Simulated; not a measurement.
Species: Lr77+. Configuration: [Ar] 3d8.

All-electron calculation, Dirac Kohn-Sham, PBE, spin-unpolarised, spherical densities, point nucleus; open shells are shared between the two j in proportion to 2j + 1. Program: a radial shooting solver on a logarithmic mesh with Libxc functionals.

Energy parts (eV):
part                       energy
total                  -855222.86
kinetic                1181891.63
electron-nucleus      -2132460.62
Hartree                 105255.54
exchange-correlation     -9909.41

Orbitals (lengths in bohr, moments of r in powers of bohr; <r^-3> diverges for s and p1/2; r(max) is where P^2 peaks):
orbital  occ.  eigenvalue (eV)  <r^-3>      <r^2>    r(max)  <1/r>  small-component weight
1s1/2       2        -159831.5       -  0.0001855  0.006449  154.8                1.68e-01
2s1/2       2        -35880.67       -   0.002664   0.04024  40.37                4.08e-02
2p1/2       2        -34924.33       -   0.001783   0.02763  40.10                4.09e-02
2p3/2       4        -28023.00   54230   0.002918   0.03808  26.12                3.27e-02
3s1/2       2        -13257.16       -    0.01660    0.1131  14.83                1.49e-02
3p1/2       2        -12856.19       -    0.01465    0.1038  14.67                1.48e-02
3p3/2       4        -11111.03   15290    0.01986    0.1232  10.92                1.26e-02
3d3/2     3.2        -10564.50    2772    0.01447   0.09328  10.78                1.24e-02
3d5/2     4.8        -10227.45    1984    0.01579   0.09820  10.13                1.18e-02

The highest occupied level is 3d5/2 at -10227.4 eV. The density falls to 0.001 e/bohr^3 at r = 0.44 bohr.

The calculation behind this took 0.07 s (wall time) on one thread (processor not recorded).
